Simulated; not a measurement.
Rf+, 103 electrons, occupied as [Rn] 5f14 7s2 7d1 (not the ground configuration). Calculated with a radial shooting solver on a logarithmic mesh with Libxc functionals: scalar-relativistic Kohn-Sham, revPBE, spin-unpolarised, spherical densities, finite nucleus; Fermi nuclear charge, rms radius 5.95 fm (estimated from 0.836 A^(1/3) + 0.57 fm). Some entries of the table are withheld. Estimate them.

| orbital | occ. | eigenvalue (hartree) | <1/r> (bohr^-1) |
|---|---|---|---|
| 1s | 2 | -5793.993 | 156.3 |
| 2s | 2 | -1139.023 | 36.93 |
| 2p | 6 | -897.6357 | 28.35 |
| 3s | 2 | -298.8706 | 13.40 |
| 3p | 6 | -233.6343 | 11.05 |
| 3d | 10 | -187.5538 | (1) |
| 4s | 2 | -81.82549 | 5.874 |
| 4p | 6 | -60.63499 | 4.964 |
| 4d | 10 | -43.06853 | (2) |
| 4f | 14 | (3) | 4.123 |
| 5s | 2 | -19.76660 | 2.743 |
| 5p | 6 | -12.89067 | 2.302 |
| 5d | 10 | -6.75600 | 1.942 |
| 6s | 2 | -3.36303 | 1.174 |
| 6p | 6 | -1.74253 | 0.8981 |
| 5f | 14 | -1.16936 | 1.411 |
| 7s | 2 | -0.58599 | 0.4394 |
| 7d | 1 | (4) | 0.1801 |

Answer. 
(1) 3d <1/r> (bohr^-1): 10.07
(2) 4d <1/r> (bohr^-1): 4.467
(3) 4f eigenvalue (hartree): -25.77093
(4) 7d eigenvalue (hartree): -0.13776

The run behind this took 0.15 s (wall time) on one thread (processor not recorded).
